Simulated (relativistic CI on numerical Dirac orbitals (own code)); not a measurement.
# Sensitivity of the levels of Cm LXX to α and to the nuclear radius

Method of calculation: Dirac-Coulomb-Breit CI, KLI orbitals optimised for each configuration, derivatives by finite differences, unscaled Slater integrals, QED left out (own radial code, finite nucleus).

Configurations in the expansion (outside the closed core [Ne]): 3s²3p⁶3d⁹, 3s²3p⁵3d¹⁰, 3s3p⁶3d¹⁰, 3s²3p⁶3d⁸4s, 3s²3p⁶3d⁸4p, 3s²3p⁴3d¹⁰4s, 3s²3p⁶3d⁸4d, 3s²3p⁵3d⁹4s. Levels of other configurations are missing.

With x = (α/α₀)² − 1 an excitation energy changes as ω = ω₀ + qx; K = 2q/ω₀ is the relative enhancement. Terms are leading LS components, so labels can repeat. The field-shift factor is F = δν/δ⟨r²⟩ for the transition from the lowest level.

Lowest level 3s²3p⁶3d⁹ ²D5/2.

| Level | ω₀ (cm⁻¹) | q (cm⁻¹) | F (GHz/fm²) |
| --- | --- | --- | --- |
| 3s²3p⁶3d⁹ ²D3/2 | 1865780 | 1.926e+06 | 177 |
| 3s²3p⁵3d¹⁰ ²P°3/2 | 6314402 | 2.291e+06 | 364 |
| 3s²3p⁵3d¹⁰ ²P°1/2 | 15711504 | 1.604e+07 | -7910 |
| 3s3p⁶3d¹⁰ ²S1/2 | 18793131 | 1.701e+07 | -64400 |
| 3s²3p⁶3d⁸4s ⁴F9/2 | 24269100 | -6.68e+06 | 24200 |
| 3s²3p⁶3d⁸4s ²F7/2 | 24306344 | -6.667e+06 | 24200 |
| 3s²3p⁶3d⁸4s ²D5/2 | 24384314 | -6.665e+06 | 24200 |
| 3s²3p⁶3d⁸4s ²D3/2 | 24403924 | -6.657e+06 | 24200 |
| 3s²3p⁶3d⁸4s ²S1/2 | 24631925 | -6.632e+06 | 24200 |
| 3s²3p⁶3d⁸4p ⁴D°7/2 | 25541753 | -6.291e+06 | 4040 |
| 3s²3p⁶3d⁸4p ²G°9/2 | 25558977 | -6.296e+06 | 4010 |
| 3s²3p⁶3d⁸4p ²P°3/2 | 25656416 | -6.28e+06 | 4040 |
| 3s²3p⁶3d⁸4p ²F°5/2 | 25665776 | -6.282e+06 | 4020 |

At this charge energies of transitions that change n are usually good to better than 1 %, and those within a shell (Δn = 0) to a few per cent.

(1) Which transition from the lowest level has the largest |K|?

Results:

(1) 3s²3p⁶3d⁹ ²D3/2 at 1865780 cm⁻¹, K = 2.06.
